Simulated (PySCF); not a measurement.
C4H7FSi, SMILES C1[C@]([SiH3])(F)C=C1. Heavy atoms are numbered as in [F:1][C@:2]1([SiH3:3])[CH:4]=[CH:5][CH2:6]1. Hydrogens are named by the atom that carries them.

Geometry: PBE0-D3(BJ)/def2-SVP. The structure was generated by enumeration; whether it is a known compound was not checked.

The numbers are results of ωB97X/def2-TZVP (PySCF), not measurements.

ESP charges are fitted to the potential on shells at 1.4 to 2.0 van der Waals radii. Atomic charges (e), one atom of each kind:

```tsv
atom	meta-Löwdin	Löwdin	ESP fit	IAO	Mulliken
F1	-0.33	0.11	-0.26	-0.33	-0.23
C2	0.11	-0.44	0.42	0.06	0.26
Si3 (SiH3)	0.50	0.33	0.04	0.64	0.19
C4 (CH)	-0.15	-0.12	-0.37	-0.17	-0.26
C5 (CH)	-0.10	-0.12	-0.04	-0.13	-0.14
C6 (CH2)	-0.21	-0.19	-0.31	-0.27	-0.22
H on Si3	-0.10	-0.03	-0.03	-0.13	-0.04
H on C4	0.12	0.13	0.20	0.15	0.14
H on C5	0.12	0.13	0.13	0.15	0.14
H on C6	0.13	0.14	0.14	0.16	0.12
```

Computed Mayer and Wiberg (Löwdin basis) orders of the bonds:
| bond | Mayer | Wiberg |
|---|---|---|
| F1–C2 | 0.99 | 1.60 |
| C2–Si3 | 0.93 | 1.02 |
| C2–C4 | 0.98 | 1.15 |
| C4–C5 | 1.80 | 1.95 |
| C2–C6 | 0.98 | 1.07 |
| C5–C6 | 1.03 | 1.19 |
